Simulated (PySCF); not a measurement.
A side-by-side comparison of computed properties.

First species: C6H8F4.
InChI=1S/C6H8F4/c1-4(7)2-3-5(8)6(9)10/h2-6H,1H3/b3-2-/t4-,5-/m1/s1

Second species: CH11ClS2Si4.
SMILES: `CS[Si]([SiH3])([SiH3])S[SiH2]Cl`

Levels: PBE0/pcSseg-1 for dipole moment, HOMO energy, LUMO energy and HOMO–LUMO gap; GFN2-xTB for rotational constant A and rotational constant C. Geometries: GFN2-xTB. Each structure is a single optimised conformer of the isolated species, non-relativistic unless stated; the electronic structure was computed with PySCF and density fitting.

The conformers computed, where there is a choice (atom-mapped SMILES and torsion angles):
- `[CH3:1][C@@H:2]([F:3])/[CH:4]=[CH:5]\[C@@H:6]([F:7])[CH:8]([F:9])[F:10]`: C1–C2–C4–C5 -163°, C4–C5–C6–F7 155°, C5–C6–C8–F9 81°
- `[CH3:1][S:2][Si:3]([SiH3:4])([SiH3:5])[S:6][SiH2:7][Cl:8]`: C1–S2–Si3–Si4 68°, S2–Si3–S6–Si7 44°, Si3–S6–Si7–Cl8 52°

```json
{"property": "dipole moment", "column X": "1.67 D", "column Y": "1.70 D"}
{"property": "HOMO energy", "column X": "-8.01 eV", "column Y": "-6.84 eV"}
{"property": "LUMO energy", "column X": "-0.65 eV", "column Y": "-1.37 eV"}
{"property": "HOMO–LUMO gap", "column X": "7.36 eV", "column Y": "5.47 eV"}
{"property": "rotational constant A", "column X": "1.998 GHz", "column Y": "0.798 GHz"}
{"property": "rotational constant C", "column X": "0.728 GHz", "column Y": "0.410 GHz"}
```

Task: Which column belongs to which species?

Result: Column X is the first species and column Y the second. The first has 18 atoms and 80 electrons, the second 19 and 122.

Task: How does each property change from the first species to the second?

Result: dipole moment +0.03 D; HOMO energy +1.17 eV; LUMO energy -0.72 eV; HOMO–LUMO gap -1.89 eV; rotational constant A -1.200 GHz; rotational constant C -0.318 GHz.

On the first: In atomic units the dipole is 0.66 e·bohr (1 au = 2.5417 D).

On the second: A dipole of 1.70 D is allowed in C1, and pure rotational transitions are dipole-allowed. In atomic units the dipole is 0.67 e·bohr (1 au = 2.5417 D).

Timing: of two timed runs behind this (PBE0/pcSseg-1 NMR shielding; inputs of 18 to 19 atoms), the shorter took 86 s of wall time and the longer 1.9 min, on one thread of Arm Neoverse N1. The hosts were shared with other jobs.
